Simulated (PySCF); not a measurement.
Isomers of C5H5F3O2, one GFN2-xTB conformer each. Single-point energies are computed at PBE0/pcSseg-1 (PySCF, gas phase, no added dispersion term), electronic only.

**Question.** Rank them by PBE0/pcSseg-1 energy, lowest first (kJ/mol).
A. `[CH3:1][O:2][C:3](=[O:4])/[CH:5]=[CH:6]/[C:7]([F:8])([F:9])[F:10]` with C1–O2–C3–O4 0°, O2–C3–C5–C6 180°
B. `C1(O[C@@H](C)[C@@H]1C(F)(F)F)=O`
C. `[CH2:1]=[C:2]([C:3](=[O:4])[O:5][CH3:6])[C:7]([F:8])([F:9])[F:10]` with C1–C2–C3–O4 0°, C2–C3–O5–C6 180°
D. `[CH2:1]=[C:2]([C:3](=[O:4])[O:5][CH2:6][F:7])[CH:8]([F:9])[F:10]` with C1–C2–C3–O4 -163°, C2–C3–O5–C6 -175°, C3–O5–C6–F7 95°, C1–C2–C8–F9 25°

**Answer.** B (0.0), A (28.6), C (39.0), D (78.4).

As drawn, the lowest has a four-membered ring, which the highest lacks; the highest has a C=C bond outside aromatic rings, which the lowest lacks. Neighbours about 10 kJ/mol apart or less (COC(=O)/C=C/C(F)(F)F and C=C(C(=O)OC)C(F)(F)F) can change places with a better method, another conformer or zero-point energy. GFN2-xTB itself gives, in the same order: 0.0, 45.8, 47.3, 66.2. Both levels put the same isomer lowest; measured from each level's own lowest isomer, the values differ by up to 17.2 kJ/mol (COC(=O)/C=C/C(F)(F)F: 45.8 against 28.6).

**Question.** Which frontier levels, dipoles and rotational constants go with these structures?

**Answer.** 
```tsv
SMILES	HOMO (eV, PBE0/pcSseg-1)	LUMO (eV)	dipole (D)	A, B, C (MHz)
C[C@@H]1OC(=O)[C@H]1C(F)(F)F	-8.65	-0.37	4.27	1846, 1183, 871.2
COC(=O)/C=C/C(F)(F)F	-8.62	-2.11	3.04	3625, 530.3, 504.6
C=C(C(=O)OC)C(F)(F)F	-8.60	-1.94	0.95	2141, 1066, 816.9
C=C(C(=O)OCF)C(F)F	-8.91	-2.12	2.29	3155, 638.7, 592.9
```

Timing: 4 timed runs behind this (PBE0/pcSseg-1 NMR shielding; inputs of 15 atoms) needed 24 to 35 s of wall time each, on one thread of Arm Neoverse V1 or Arm Neoverse V2 (where recorded). Some hosts were shared with other jobs.
